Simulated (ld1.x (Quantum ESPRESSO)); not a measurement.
## lawrencium (Lr) PAW: all-electron and pseudo phase curves

```
Element                 : Lr
Generator               : ld1.x (Quantum ESPRESSO) 7.5
Type                    : PAW
Functional              : PBE
Relativity              : fully relativistic
Frozen core             : [Xe] 4f14 5d10 5f14
Valence charge          : 11
Reference configuration : 6s2 6p6 6d0 7s0 7p0 (charge +3)
Partial waves           : 6s (bound): rcut 1.50, rcutus 1.55 bohr; 7s (bound, empty): rcut 1.50, rcutus 1.55 bohr; 6p (bound): rcut 2.10, rcutus 2.35 bohr; 7p (bound, empty): rcut 2.10, rcutus 2.35 bohr; 6d (bound, empty): rcut 2.40, rcutus 2.80 bohr; 6d channel at 1.4 Ry: rcut 2.40, rcutus 2.80 bohr
Local potential         : all-electron potential smoothed inside 2.10 bohr (lloc = -1)
Core correction         : a·sin(br)/r model core, default radius (ld1.x builds one for every PAW set, though the input has nlcc=.false.)
Augmentation charge     : PSQ, inside the norm-conserving radii
```

Open shells are filled in proportion to 2j + 1 (rel_dist='average').

The phase is arctan(r·u′/u) with u = r·R(r), unwrapped; energies in Ry, scanned from -9 to 5 Ry. A pole is an energy at which the radial function vanishes at the test radius. The pseudo phase is shifted by a multiple of π to meet the all-electron one at the reference energy, and phase errors are pseudo minus all-electron; the curves can meet again beyond the range given. Levels narrower than the energy grid can be missing from the lists of poles.

| channel | radius (bohr) | reference energy (Ry) | poles, all-electron | poles, pseudo | unbroken range about the reference energy with phases within 0.05 rad | phase error 1 Ry above the reference energy (rad) |
| --- | --- | --- | --- | --- | --- | --- |
| s | 3.03 | -1.88 | -7.06, -0.39 | -7.06, -0.39 | below 2.8 | +0.000 |
| p1/2 | 3.03 | -1.45 | -5.12, 0.66 | -5.12, 0.37, 3.28 | below 0.6 | -0.011 |
| p3/2 | 3.03 | -1.24 | -3.66, 1.82 | -3.66, 1.87 | below 4.3 | +0.003 |
| d3/2 | 3.03 | -1.79 | -1.29, 4.05 | -1.29, 3.71 | below 4.4 | -0.003 |
| d5/2 | 3.03 | -1.70 | -1.11, 4.35 | -1.12, 3.89 | below 4.4 | -0.003 |

The ghost test of this file was not conclusive.

Phases in the d5/2 channel:

| E (Ry) | all-electron | pseudo |
| --- | --- | --- |
| -9.00 | 1.448 | 1.448 |
| -8.76 | 1.446 | 1.446 |
| -8.52 | 1.444 | 1.444 |
| -8.28 | 1.442 | 1.441 |
| -8.04 | 1.440 | 1.439 |
| -7.80 | 1.437 | 1.436 |
| -7.56 | 1.434 | 1.433 |
| -7.32 | 1.431 | 1.431 |
| -7.08 | 1.428 | 1.427 |
| -6.84 | 1.425 | 1.424 |
| -6.60 | 1.421 | 1.420 |
| -6.36 | 1.417 | 1.416 |
| -6.12 | 1.413 | 1.412 |
| -5.88 | 1.408 | 1.407 |
| -5.64 | 1.403 | 1.402 |
| -5.40 | 1.397 | 1.396 |
| -5.16 | 1.391 | 1.390 |
| -4.92 | 1.384 | 1.383 |
| -4.68 | 1.376 | 1.375 |
| -4.44 | 1.367 | 1.365 |
| -4.20 | 1.356 | 1.355 |
| -3.96 | 1.344 | 1.342 |
| -3.72 | 1.328 | 1.327 |
| -3.48 | 1.309 | 1.307 |
| -3.24 | 1.284 | 1.282 |
| -3.00 | 1.250 | 1.248 |
| -2.76 | 1.200 | 1.198 |
| -2.52 | 1.117 | 1.114 |
| -2.28 | 0.948 | 0.944 |
| -2.04 | 0.466 | 0.462 |
| -1.80 | -0.705 | -0.705 |
| -1.56 | -1.285 | -1.285 |
| -1.32 | -1.482 | -1.484 |
| -1.08 | -1.581 | -1.583 |
| -0.84 | -1.647 | -1.649 |
| -0.60 | -1.699 | -1.701 |
| -0.36 | -1.747 | -1.750 |
| -0.12 | -1.798 | -1.802 |
| 0.12 | -1.860 | -1.864 |
| 0.36 | -1.942 | -1.947 |
| 0.60 | -2.067 | -2.072 |
| 0.84 | -2.283 | -2.288 |
| 1.08 | -2.705 | -2.709 |
| 1.32 | -3.389 | -3.389 |
| 1.56 | -3.938 | -3.938 |
| 1.80 | -4.221 | -4.224 |
| 2.04 | -4.372 | -4.377 |
| 2.28 | -4.463 | -4.470 |
| 2.52 | -4.524 | -4.533 |
| 2.76 | -4.569 | -4.580 |
| 3.00 | -4.602 | -4.616 |
| 3.24 | -4.629 | -4.646 |
| 3.48 | -4.652 | -4.672 |
| 3.72 | -4.671 | -4.696 |
| 3.96 | -4.688 | -4.719 |
| 4.20 | -4.704 | -4.742 |
| 4.44 | -4.718 | -4.768 |
| 4.68 | -4.732 | -4.797 |
| 4.92 | -4.745 | -4.834 |

Cost: the run behind this took 12 s of wall time on one thread (processor not recorded).
